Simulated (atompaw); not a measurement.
**Cutoff test, Hg (Z = 80), PAW (atompaw)**

```
Element                 : mercury
Generator               : atompaw 4.2.0.5
Type                    : PAW
Functional              : PBE
Relativity              : scalar-relativistic
Frozen core             : [Kr] 4d10 4f14 5s2
Valence charge          : 18
Reference configuration : 5p6 5d10 6s2 6p0
Partial waves           : 6s (bound): rc 2.40 bohr; 6s channel at 1.1 Ry: rc 2.40 bohr; 5p (bound): rc 1.30 bohr; 6p (bound, empty): rc 1.90 bohr; 5d (bound): rc 1.80 bohr; 5d channel at 0.55 Ry: rc 2.40 bohr
Local potential         : bessel scheme, radius 2.05 bohr
Core correction         : smooth core density matched at 2.20 bohr
Augmentation charge     : besselshape compensation charge, radius 2.30 bohr; PAW radius 2.40 bohr; waves and projectors: custom rrkj gramschmidtortho
```

The pseudo-atom Hamiltonian at the reference potential is diagonalised in spherical Bessel functions j_l(qr) that vanish at 20 bohr, with q² up to the cutoff. All-electron valence levels (Ry): 6s -0.5010, 5p -4.8888, 6p -0.0769, 5d -0.7247.

Question: How do the lowest levels (Ry) of each channel move with the cutoff, and are there ghosts?

Answer:

```
cutoff (Ry)     s #1     p #1     p #2    p #3     d #1    d #2    f #1    f #2  Σ f·Δε (mRy)
          8  -0.5009  -4.2717  -0.0167  0.0726  -0.5160  0.0698  0.1154  0.2441        5791.2
         12  -0.5010  -4.5807  -0.0247  0.0689  -0.5923  0.0695  0.1154  0.2441        3173.9
         18  -0.5010  -4.6862  -0.0319  0.0661  -0.6447  0.0691  0.1154  0.2441        2016.5
         21  -0.5010  -4.7107  -0.0363  0.0646  -0.6761  0.0689  0.1154  0.2441        1555.5
         30  -0.5010  -4.8200  -0.0661  0.0568  -0.7215  0.0686  0.1154  0.2441         446.1
         40  -0.5011  -4.8796  -0.0761  0.0548  -0.7240  0.0686  0.1154  0.2441          62.6
         50  -0.5011  -4.8879  -0.0764  0.0548  -0.7245  0.0686  0.1154  0.2441           7.6
         60  -0.5011  -4.8881  -0.0767  0.0547  -0.7246  0.0686  0.1154  0.2441           5.2
         70  -0.5011  -4.8883  -0.0767  0.0547  -0.7246  0.0686  0.1154  0.2441           4.0
         90  -0.5011  -4.8888  -0.0768  0.0547  -0.7247  0.0686  0.1154  0.2441           0.9
        110  -0.5011  -4.8888  -0.0768  0.0547  -0.7247  0.0686  0.1154  0.2441           0.6
        400  -0.5011  -4.8889  -0.0768  0.0547  -0.7247  0.0686  0.1154  0.2441           0.0
```

Result: no extra level below or beside the all-electron valence levels (s, p, d, f tested); 10 mRy is reached at 50 Ry and 1 mRy at 90 Ry.

The atompaw run behind this took 14 s of wall time on one thread (processor not recorded).
